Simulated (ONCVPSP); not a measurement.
## Ac, ONCV: configuration errors across variants

* Element: Ac
* Generator: ONCVPSP 4.0.1
* Type: optimised norm-conserving Vanderbilt (ONCV)
* Functional: PBE
* Relativity: scalar-relativistic
* Frozen core: [Xe] 4f14 5d10
* Valence charge: 11
* Reference configuration: 6s2 6p6 6d1 7s1.5 (charge +0.5)
* Partial waves: 6s+7s: rc 2.15 bohr, ncon 3, nbas 8, qcut 5 1/bohr, 2 projectors; 6p: rc 2.05 bohr, ncon 3, nbas 8, qcut 4.6 1/bohr, 2 projectors, debl 0.8 Ha; 6d: rc 3.55 bohr, ncon 4, nbas 8, qcut 4.2 1/bohr, 1 projector; f scattering state at 0.33 Ha: rc 2.70 bohr, ncon 4, nbas 9, qcut 4.3 1/bohr, 2 projectors, debl 3.4 Ha
* Local potential: polynomial inside 1.65 bohr (lpopt 5, dvloc0 0 Ha)
* Core correction: polynomial model core, fcfact 0.15

In the p channel the program set the typed energies aside and used -0.841, 0.250 Ha. In the f channel the program set the typed energies aside and used -0.097, 3.303 Ha.

All-electron excitation energies from the reference (eV): (1) 6s2 6p6 6d1 7s2 -2.538; (2) 6s2 6p6 6d1 7s1 3.721; (3) 6s2 6p6 6d1 7s0 14.971; (4) 6s2 6p6 6d0 7s0 32.052.

3 further variants failed, have other tests or too few solved ones, and are left out.

A true bound ghost makes a file unfit for plane-wave use even where its test errors are small: the radial tests pick states by their node count and pass the ghost by.

Errors AE − PS in meV (a dash: test not solved or not reliable):

| change | (1) | (2) | (3) | (4) | bound ghosts | GHOST(+) flags above zero |
| --- | --- | --- | --- | --- | --- | --- |
| base | +0.7 | -1.1 | -5.0 | -8.0 | s | p |
| all radii but the core radius scaled by about 1.07 (s 2.30, p 2.20, d 3.80, f 2.88 bohr); local potential polynomial inside 1.76 bohr (lpopt 5, dvloc0 0 Ha) | +0.6 | -1.1 | -5.2 | -8.9 | none | s, p |
| all radii but the core radius scaled by about 1.13 (s 2.42, p 2.32, d 4.00, f 3.04 bohr); local potential polynomial inside 1.86 bohr (lpopt 5, dvloc0 0 Ha) | +0.6 | -1.2 | -5.5 | -9.1 | none | s, p |
| all radii but the core radius scaled by about 1.20 (s 2.58, p 2.46, d 4.26, f 3.24 bohr); local potential polynomial inside 1.98 bohr (lpopt 5, dvloc0 0 Ha) | +0.6 | -1.2 | -6.2 | -7.6 | none | s |
| all radii but the core radius scaled by about 1.26 (s 2.70, p 2.58, d 4.46, f 3.40 bohr); local potential polynomial inside 2.08 bohr (lpopt 5, dvloc0 0 Ha) | +0.6 | -1.2 | -6.9 | -4.8 | none | s |

Question: Give the same row for: all radii but the core radius scaled by about 1.31 (s 2.82, p 2.70, d 4.66, f 3.54 bohr); local potential polynomial inside 2.16 bohr (lpopt 5, dvloc0 0 Ha).

Answer: +0.5, -1.3, -8.1, +1.3; bound ghosts: none; GHOST(+) flags above zero: s.

Run times: 6 timed runs behind this took 6.4 to 7.2 s of wall time each (median 6.8 s), on one thread (processor not recorded).
